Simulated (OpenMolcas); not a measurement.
## Pa4+: moving or changing the point charges

Pa4+ among 6 point charges of -1 e arranged as an octahedron (Oh), 2.76 Å from the ion.
```
   2.7600    0.0000    0.0000  -1.00
   0.0000    2.7600    0.0000  -1.00
  -2.7600    0.0000    0.0000  -1.00
   0.0000   -2.7600    0.0000  -1.00
   0.0000    0.0000    2.7600  -1.00
   0.0000    0.0000   -2.7600  -1.00
```

```
Program             : OpenMolcas 26.06
Method              : SS-CASPT2, IPEA 0.25 Eh, imaginary shift 0.1 Eh (closed shells correlated: 6s 6p)
Basis               : ANO-RCC-VDZP [8s7p5d3f1g]
Scalar Hamiltonian  : DKH2, point nucleus
Active space        : 1 electron in 7 orbitals (5f)
State averaging     : 2S+1 = 2 odd, 7 roots
Spin-orbit coupling : state interaction with AMFI integrals over the reference wave functions
```

Runs around this geometry, states (labels of O, the rotations of Oh). Energies in cm-1 above the lowest state or level, χT in cm3 K/mol; under a threefold ground state the first gap can be a small split of the lowest multiplet, not the spin-orbit step.

| R (Å) | Ground state | First state of that spin | First gap with spin-orbit (degeneracies) | Width of lowest J | χT at 300 K |
| --- | --- | --- | --- | --- | --- |
| 2.76 | 2A2 | 2T2 200 | 450 (2, 4) | 448 | 0.653 |
| 2.98 | 2A2 | 2T2 70 | 290 (2, 4) | 286 | 0.736 |
| 3.16 | 2T2 | 2A2 26 | 170 (2, 4) | 171 | 0.781 |

Taking the width of the lowest J multiplet as R^-n, n = -ln(171 / 448) / ln(3.16 / 2.76) = 7.1 between the shortest and longest distance.

The ground state changes within this set.

Roots that are degenerate in the reference are averaged as groups; the widest CASPT2 spread within a group is 120 cm-1 (the 3-fold group of multiplicity 2 near 819 cm-1 above the lowest state of its run, R = 2.76). Shifts and gaps below about the spread of the groups concerned are not significant. Point charges carry no covalency, so the field is a model and not that of real ligands. No measured value stands beside these numbers.

Run times: 3 timed runs behind this took 1.2 to 1.7 s of wall time each, on one thread of various Arm Neoverse and Intel Xeon processors. Launch command: `OMP_NUM_THREADS=1 MOLCAS_MEM=2252 MOLCAS_PROJECT=a pymolcas a.inp > a.log`. The hosts were shared with other jobs.
